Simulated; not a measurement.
The numbers below are computed, except where a source is named.
Question: Isoelectronic series with 19 electrons, all held in the configuration [Ar] 3d1, which need not be the ground one along the series. Code: a radial shooting solver on a logarithmic mesh with Libxc functionals. Model: scalar-relativistic Kohn-Sham, BLYP, spin-polarised, spherical densities, point nucleus; open shells are filled with parallel spins first (spin-orbit coupling, left out, can overturn this in heavy ions). Total energies (hartree) and mean radii <r> (bohr) (* marks an orbital that is empty in some or all of the ions):

ion,E (hartree),4s down*,4s up*,3d down*,3d up,3p down
Yb51+,-11591.8567,0.3885,0.3882,0.1765,0.1764,0.1994
Hf53+,-12347.7726,0.3742,0.3739,0.1705,0.1704,0.1925
Os57+,-13946.6795,0.3481,0.3479,0.1596,0.1595,0.1801
Pt59+,-14791.1744,0.3362,0.3360,0.1547,0.1546,0.1744
Hg61+,-15666.8003,0.3249,0.3247,0.1500,0.1499,0.1690
Pb63+,-16574.4706,0.3142,0.3140,0.1456,0.1455,0.1639
Po65+,-17515.1770,0.3040,0.3038,0.1415,0.1414,0.1591
Rn67+,-18489.9991,0.2943,0.2942,0.1375,0.1374,0.1545
Ra69+,-19500.1155,0.2851,0.2849,0.1338,0.1337,0.1501
Th71+,-20546.8177,0.2763,0.2761,0.1302,0.1301,0.1460
U73+,-21631.5253,0.2678,0.2677,0.1268,0.1268,0.1420
Pu75+,-22755.8058,0.2598,0.2596,0.1236,0.1235,0.1382
Cm77+,-23921.3969,0.2520,0.2518,0.1205,0.1205,0.1346
Cf79+,-25130.2353,0.2445,0.2444,0.1176,0.1175,0.1311
Fm81+,-26384.4910,0.2373,0.2372,0.1148,0.1147,0.1278
No83+,-27686.6103,0.2304,0.2302,0.1121,0.1120,0.1246
Rf85+,-29039.3700,0.2236,0.2235,0.1095,0.1095,0.1215

Estimate the row of W55+.

Answer: E (hartree) -13132.4724; 4s down* 0.3608; 4s up* 0.3605; 3d down* 0.1649; 3d up 0.1648; 3p down 0.1861.

Run times: 18 timed runs behind this needed 0.18 to 0.23 s of wall time each (median 0.2 s), on one thread (processor not recorded).
